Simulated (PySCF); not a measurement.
**[Eu(HCS2)]2+ at several levels of theory**

Computed with PySCF 2.14.0 (density fitting, no spin-orbit coupling) at the geometry relaxed with BP86:

```xyz
5
[Eu(HCS2)]2+ (singlet in the valence; each metal's 4f electrons, 6 of them, lie in its core potential, out of spins and levels)
Eu    0.0000    0.0000   -0.4910
S     1.5844    0.0000    1.5481
S    -1.5844    0.0000    1.5481
C     0.0000    0.0000    2.2425
H     0.0000    0.0000    3.3596
```

```tsv
level	basis	state	HOMO (eV)	gap (eV)	charge on Eu1 (e)	population of f-type functions on Eu1 (polarisation alone where 4f lies in the core)	dipole about the centre of mass (D)	largest force component (eV/Å)
BP86	Eu lcecp-1-SVP with ECP52, S def2-SVP, C def2-SVP, H def2-SVP	singlet	-16.90	3.07	1.55	0.04	2.24	0.01
PBE	the same	singlet	-16.81	3.05	1.55	0.04	2.19	0.12
TPSS	the same	singlet	-16.84	3.21	1.63	0.04	2.59	0.23
CAM-B3LYP	the same	singlet	-18.70	6.86	1.62	0.04	3.08	0.74
BP86	Eu lcecp-1-TZVP with ECP52, S def2-TZVP, C def2-TZVP, H def2-TZVP	singlet	-16.68	3.07	1.66	0.04	1.98	0.40
```

In the lcecp rows the 4f levels are missing from HOMO and gap, and the state counts the valence alone.

Charges are Mulliken's, which hang on the basis. The relaxation used the grid (50, 194), these runs (75, 302) or, all-electron (x2c bases, spin-free X2C Hamiltonian), (99, 590).

Q: What does HF with Eu lcecp-1-SVP with ECP52, S def2-SVP, C def2-SVP, H def2-SVP give here?

A: state singlet, HOMO (eV) -19.56, gap (eV) 9.79, charge on Eu1 (e) 1.86, population of f-type functions on Eu1 (polarisation alone where 4f lies in the core) 0.04, dipole about the centre of mass (D) 4.23, largest force component (eV/Å) 0.95. Time: 3.5 s on 2 threads of Intel(R) Xeon(R) Platinum 8259CL CPU @ 2.50GHz (Skylake/Cascade Lake), on a shared host, from an already converged density.

In the first row's basis the gap widens with exact exchange: 3.0 to 3.2 eV for PBE, BP86, TPSS (none); 6.9 to 9.8 eV for CAM-B3LYP, Hartree–Fock (rising or full at long range).

An lcecp potential fixes the number of 4f electrons, so in runs with it no electron can move into or out of that shell.
